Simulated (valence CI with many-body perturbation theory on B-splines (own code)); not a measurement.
E1 transitions of Bh26+

Level of theory: relativistic CI+MBPT: three valence electrons over a frozen Dirac-Fock core [Xe] 4f14 5d10, radial functions for each j: 7 s, 7 p, 7 d, 7 f, 4 g, 2 h, with the one-electron correlation potential Σ1 (screened to all orders), the two-electron term Σ2, the three-electron term Σ3, Breit, model QED; selected single and double excitations, second order for the rest, scaled by the run's own slope (own B-spline code, finite nucleus).

The last digits are not significant, and no measured levels were compared; by estimate large intervals hold to a few tenths of a per cent, small ones and those within an open d or f shell to about a per cent. Excitations out of the core, of the other parity, are not computed and may begin above about 142 eV (a cautious bound); beyond it only levels of the ground parity were kept, without lifetimes. The start configuration was taken from a lighter ion of the sequence.

Lines 1 to 50 of 518 in falling wavelength, among levels below 1146700 cm⁻¹, chosen from the strongest by gf and those to the six lowest levels. Wavelengths and rates use the calculated energies. Electric multipoles are in the length gauge, E1 and E2 with the static RPA response of the core. Weak lines are less certain than strong ones. Lines between different terms over intervals too small for the method are left out, as are lines whose strength nearly cancels. Where a level lies close to another of its J and parity, the split of strength between their lines is uncertain. The highest levels of a list are the least certain.

Levels are named by their leading jj configuration (3d3/2^4 stands for four electrons in 3d with j = 3/2), which in mixed levels can hold well under half, so a name can repeat and another be missing. Letters in brackets count levels of one name in rising energy.

```tsv
λ vac (Å)	Upper	Lower	A (s⁻¹)	S (a.u.) with core polarisation	S without
635.9	(5f5/2 5f7/2^2) J=7/2 [c]	(5f5/2^2 6s) J=9/2	1.03e+06	1.04e-03	1.56e-03
316.8	(5f5/2 6s 6p1/2) J=5/2 [a]	(5f5/2 6s^2) J=5/2	5.06e+08	4.76e-02	7.10e-02
301.5	(5f7/2 6s 6p1/2) J=9/2	(5f5/2^2 5f7/2) J=7/2 [c]	7.58e+08	1.03e-01	1.52e-01
299.5	(5f5/2 5f7/2 6p1/2) J=9/2 [a]	(5f5/2 5f7/2 6s) J=7/2 [b]	1.64e+09	2.18e-01	3.21e-01
297.2	(5f5/2^2 6p1/2) J=9/2	(5f5/2^2 6s) J=9/2	5.12e+09	6.63e-01	9.78e-01
296.1	(5f5/2 5f7/2 6p1/2) J=11/2 [a]	(5f5/2 5f7/2 6s) J=9/2 [b]	2.59e+09	3.98e-01	5.85e-01
295.9	(5f5/2 6s 6p1/2) J=7/2	(5f5/2 6s^2) J=5/2	5.71e+09	5.85e-01	8.69e-01
293.5	(5f5/2 5f7/2 6p1/2) J=7/2 [a]	(5f5/2 5f7/2 6s) J=5/2 [a]	3.26e+09	3.26e-01	4.79e-01
293.1	(6s 6p1/2 6p3/2) J=5/2	(6s^2 6p3/2) J=3/2	4.61e+09	3.44e-01	5.26e-01
293.0	(5f5/2^2 6p1/2) J=7/2	(5f5/2^2 6s) J=5/2	1.25e+07	1.24e-03	1.89e-03
292.8	(5f5/2 5f7/2 6p1/2) J=5/2 [a]	(5f5/2 5f7/2 6s) J=7/2 [b]	2.83e+09	2.10e-01	3.11e-01
292.6	(5f7/2 6s 6p1/2) J=9/2	(5f5/2^2 5f7/2) J=7/2 [b]	2.38e+09	2.94e-01	4.37e-01
292.5	(5f5/2^2 6p1/2) J=5/2	(5f5/2^2 6s) J=5/2	5.75e+09	4.26e-01	6.28e-01
292.4	(5f5/2 5f7/2 6p1/2) J=7/2 [a]	(5f5/2 5f7/2 6s) J=9/2 [b]	2.94e+09	2.90e-01	4.28e-01
292.3	(5f5/2 5f7/2 6p1/2) J=1/2	(5f5/2 5f7/2 6s) J=3/2 [b]	7.34e+09	1.81e-01	2.67e-01
291.9	(5f7/2^2 6p1/2) J=7/2	(5f7/2^2 6s) J=7/2	3.22e+09	3.16e-01	4.65e-01
291.8	(5f5/2 5f7/2 6p1/2) J=13/2	(5f5/2 5f7/2 6s) J=11/2 [b]	7.11e+09	1.22e+00	1.79e+00
291.4	(5f7/2^2 6p1/2) J=11/2	(5f7/2^2 6s) J=11/2	4.13e+09	6.06e-01	8.95e-01
291.2	(5f7/2 6s 6p1/2) J=9/2	(5f5/2^2 5f7/2) J=7/2 [a]	3.04e+09	3.70e-01	5.50e-01
290.9	(5f5/2 6s 6p1/2) J=3/2	(5f5/2 6s^2) J=5/2	5.72e+09	2.78e-01	4.13e-01
290.7	(5f5/2 5f7/2 6p1/2) J=5/2 [b]	(5f5/2 5f7/2 6s) J=3/2 [b]	2.19e+09	1.59e-01	2.34e-01
290.5	(5f7/2^2 6p1/2) J=3/2	(5f7/2^2 6s) J=3/2	2.14e+09	1.03e-01	1.52e-01
290.2	(5f5/2 5f7/2 6p1/2) J=5/2 [a]	(5f5/2 5f7/2 6s) J=5/2 [a]	3.30e+09	2.39e-01	3.51e-01
289.8	(5f5/2^2 6p1/2) J=9/2	(5f5/2^2 6s) J=7/2	7.91e+09	9.50e-01	1.40e+00
289.6	(5f5/2 6s 6p1/2) J=5/2 [b]	(5f5/2 6s^2) J=5/2	6.31e+09	4.54e-01	6.76e-01
289.5	(5f5/2 5f7/2 6p1/2) J=3/2 [a]	(5f5/2 5f7/2 6s) J=5/2 [b]	8.60e+09	4.12e-01	6.08e-01
289.4	(5f5/2 5f7/2 6p1/2) J=3/2 [a]	(5f5/2 5f7/2 6s) J=3/2 [a]	3.14e+09	1.50e-01	2.21e-01
288.7	(5f7/2 6s 6p1/2) J=5/2	(5f5/2^2 5f7/2) J=7/2 [b]	2.48e+09	1.77e-01	2.63e-01
288.1	(5f5/2 5f7/2 6p1/2) J=3/2 [b]	(5f5/2 5f7/2 6s) J=1/2	4.46e+09	2.10e-01	3.10e-01
288.0	(5f5/2 5f7/2 6p1/2) J=9/2 [b]	(5f5/2 5f7/2 6s) J=7/2 [b]	3.55e+09	4.18e-01	6.15e-01
288.0	(5f5/2 5f7/2 6p1/2) J=11/2 [a]	(5f5/2 5f7/2 6s) J=9/2 [a]	4.51e+09	6.38e-01	9.38e-01
287.9	(5f7/2^2 6p1/2) J=5/2	(5f7/2^2 6s) J=3/2	7.23e+09	5.11e-01	7.54e-01
287.6	(5f7/2 6s 6p1/2) J=7/2 [b]	(5f5/2^2 5f7/2) J=7/2 [b]	2.73e+09	2.56e-01	3.82e-01
287.5	(5f5/2 5f7/2 6p1/2) J=11/2 [b]	(5f5/2 5f7/2 6s) J=11/2 [b]	4.37e+09	6.15e-01	9.09e-01
287.5	(5f5/2 5f7/2 6p1/2) J=9/2 [a]	(5f5/2 5f7/2 6s) J=9/2 [a]	4.68e+09	5.49e-01	8.09e-01
287.4	(5f7/2 6s 6p1/2) J=5/2	(5f5/2^2 5f7/2) J=7/2 [a]	3.14e+09	2.20e-01	3.28e-01
287.0	(5f5/2^2 6p1/2) J=5/2	(5f5/2^2 6s) J=3/2	7.74e+09	5.42e-01	7.98e-01
287.0	(5f7/2^2 6p1/2) J=9/2	(5f7/2^2 6s) J=7/2	7.80e+09	9.10e-01	1.34e+00
286.3	(5f7/2 6s 6p1/2) J=7/2 [b]	(5f5/2^2 5f7/2) J=7/2 [a]	3.58e+09	3.32e-01	4.94e-01
286.1	(5f7/2^2 6p1/2) J=13/2	(5f7/2^2 6s) J=11/2	7.68e+09	1.24e+00	1.83e+00
286.0	(5f5/2 5f7/2 6p1/2) J=7/2 [a]	(5f5/2 5f7/2 6s) J=7/2 [a]	4.95e+09	4.58e-01	6.75e-01
285.3	(5f5/2 5f7/2 6p1/2) J=11/2 [a]	(5f5/2 5f7/2 6s) J=11/2 [a]	5.88e+09	8.08e-01	1.19e+00
284.9	(5f5/2 5f7/2 6p1/2) J=9/2 [a]	(5f5/2 5f7/2 6s) J=11/2 [a]	6.66e+09	7.60e-01	1.12e+00
284.5	(5f5/2 5f7/2 6p1/2) J=7/2 [a]	(5f5/2 5f7/2 6s) J=9/2 [a]	1.80e+09	1.64e-01	2.41e-01
284.4	(5f5/2^2 6p1/2) J=1/2	(5f5/2^2 6s) J=1/2	1.32e+10	3.00e-01	4.43e-01
284.4	(5f5/2 5f7/2 6p1/2) J=9/2 [b]	(5f5/2 5f7/2 6s) J=9/2 [b]	5.07e+09	5.75e-01	8.48e-01
284.3	(5f5/2 5f7/2 6p1/2) J=7/2 [b]	(5f5/2 5f7/2 6s) J=7/2 [b]	4.19e+09	3.80e-01	5.61e-01
284.3	(5f5/2^2 6p1/2) J=3/2	(5f5/2^2 6s) J=5/2	1.13e+10	5.11e-01	7.54e-01
284.0	(5f5/2 5f7/2 6p1/2) J=13/2	(5f5/2 5f7/2 6s) J=13/2	6.09e+09	9.64e-01	1.42e+00
283.9	(5f7/2^2 6p1/2) J=11/2	(5f7/2^2 6s) J=13/2	9.89e+09	1.34e+00	1.98e+00
```

The run behind this needed 2 min of wall time on one thread of Intel Xeon at 2.3 GHz. The host was shared with other jobs, which can slow a run.
